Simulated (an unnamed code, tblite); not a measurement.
Forces on the cluster NbC8⁺ at its PBE-D4/def2-SVP geometry. The state is a singlet with charge 1.

In the def2 sets Nb takes a core potential; there is no spin–orbit coupling. The xTB rows come from tblite. The restricted singlet is unstable towards broken spin symmetry in Hartree–Fock (as tested in another run); at PBE-D4/def2-TZVP this wasn't settled. No other spin state of charge 1 was run. Another isomer (singlet) lies 2.89 eV lower at PBE0-D4/def2-TZVP; other spin states weren't run for this one.

GFN1-xTB (tblite), largest force 7.43 eV/Å:

```xyz
9
positions Å, forces eV/Å
Nb    1.391   -1.597    2.645    1.091    0.595    3.071
C     1.281   -3.120    1.543    0.072   -6.593   -3.426
C    -1.452    2.613   -2.247   -0.862    1.254   -1.514
C    -0.402    1.129   -0.399   -0.339    0.475   -0.600
C     0.118    0.389    0.512    0.791   -1.041    1.431
C    -0.928    1.872   -1.325    0.227   -0.328    0.398
C     1.323   -4.319    0.987   -0.162    4.161    1.885
C     0.654   -0.343    1.467   -1.936    3.086   -3.210
C    -1.984    3.376   -3.183    1.118   -1.610    1.965
```

GFN2-xTB (tblite), largest force 9.50 eV/Å:

```
Nb 1.520 1.295 4.533
C -0.197 -8.113 -4.948
C -0.592 0.872 -1.036
C -0.275 0.391 -0.483
C 0.384 -0.400 0.751
C 0.196 -0.307 0.329
C -0.152 5.121 2.446
C -1.857 2.536 -3.308
C 0.974 -1.398 1.715
```

PBE-D4/def2-TZVP (unnamed code), largest force 0.55 eV/Å:

```
Nb -0.035 -0.036 -0.106
C 0.012 -0.391 -0.188
C 0.073 -0.094 0.129
C 0.018 -0.020 0.035
C -0.072 0.104 -0.126
C 0.021 -0.033 0.035
C -0.006 0.456 0.237
C -0.224 0.323 -0.390
C 0.213 -0.308 0.374
```

Wall times with 9 atoms in the input: PBE-D4/def2-TZVP single point in the unnamed code, 3.1 s on 4 threads, on Intel Xeon at 2.6 GHz. The hosts were shared, so the times are rough. The unnamed code was a development build.
